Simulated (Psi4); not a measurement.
Here is a job for Psi4.
```
memory 2 GB

molecule {
-1 1
  C     0.00856514    0.13575372    0.76152728
  C    -0.00697222    0.01624273   -0.56463432
  H     0.02007549   -0.91762162    1.24606451
  H    -0.01955300    0.91982196   -1.20226169
  H    -0.01007999   -0.91417901   -1.22516056
}

set basis cc-pvdz

energy('fno-ccsd(t)')
print_variables()
```

### Question
What is the computed nuclear repulsion energy (FNO-CCSD(T)/cc-pVDZ run with Psi4)?

### Answer
27.8459 Eh

### Question
Predict the coupled-cluster correlation energy (without the perturbative part) from FNO-CCSD(T)/cc-pVDZ.

### Answer
-0.3094 Eh

### Question
Estimate the MP2 correlation energy that FNO-CCSD(T)/cc-pVDZ returns for this input.

### Answer
-0.2818 Eh

### Question
Give the total energy at the level FNO-CCSD(T)/cc-pVDZ.

### Answer
-77.6700 Eh

A gas-phase anion may not be bound at this level; its values then depend on the basis.
